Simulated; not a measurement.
Ideal-gas functions of FGaH$_{4}$OSi (`[OH][GaH][SiH2]F`) at 500 K and 1 bar, from a frequency run at PBE0-D4/def2-TZVP.

Molar mass 136.84 g/mol, point group Cs (symmetry number 1), electronic degeneracy 1, moments of inertia 73.718, 261.484, 329.371 u Å². Harmonic wavenumbers (cm⁻¹, unscaled): 52, 76, 210, 323, 330, 458, 534, 593, 691, 732, 836, 854, 876, 941, 1995, 2204, 2212, 3895.

Use S(trans) = R[1.5 ln M + 2.5 ln T − 1.1517]; rotational temperatures θ = 24.2544 K / I; S(rot) = R[ln(√π/σ · √(T³/θAθBθC)) + 1.5]; for each mode x = 1.438777 ν̃/T, S = R[x/(eˣ − 1) − ln(1 − e⁻ˣ)] and H = RT x/(eˣ − 1); 1 cm⁻¹ = 0.0119627 kJ/mol; R = 8.31446 J/(mol·K).

**Question.** By hand: the entropy, in J/(mol·K).

**Answer.** Translation 180.9. Rotation: θ = 0.329, 0.0928, 0.0736 K, giving 120.1. Vibration, mode by mode: 24.12, 20.97, 12.63, 9.22, 9.05, 6.60, 5.52, 4.81, 3.85, 3.50, 2.77, 2.66, 2.53, 2.18, 0.18, 0.11, 0.11, 0.00, in all 110.8. Electronic 0.0. Sum 411.8 J/(mol·K).

**Question.** By hand: H − E and G − E in kJ/mol, counted from the electronic energy.

**Answer.** Zero-point energy ½ × 17812 × 0.0119627 = 106.5; thermal vibration 27.3; translation, rotation and pV give 4 RT = 16.6. H − E = 150.4 kJ/mol, and G − E = 150.4 − 500 × 411.8/1000 = -55.5 kJ/mol.

Vibration gives 27 % of the entropy, 45.1 J/(mol·K) of it from the modes under 150 cm⁻¹: soft modes count most, and the harmonic formula is weakest for them. The sum counts one conformer and one mirror image; others add a mixing term.

Wall times of runs on this molecule (8 atoms): PBE0-D4/def2-TZVP relaxation, 22 s; PBE0-D4/def2-TZVP vibrational analysis, 91 s. They ran on 4 threads of Arm Neoverse V2 (where recorded). Some hosts were shared, so the times are rough. The program was a development build.
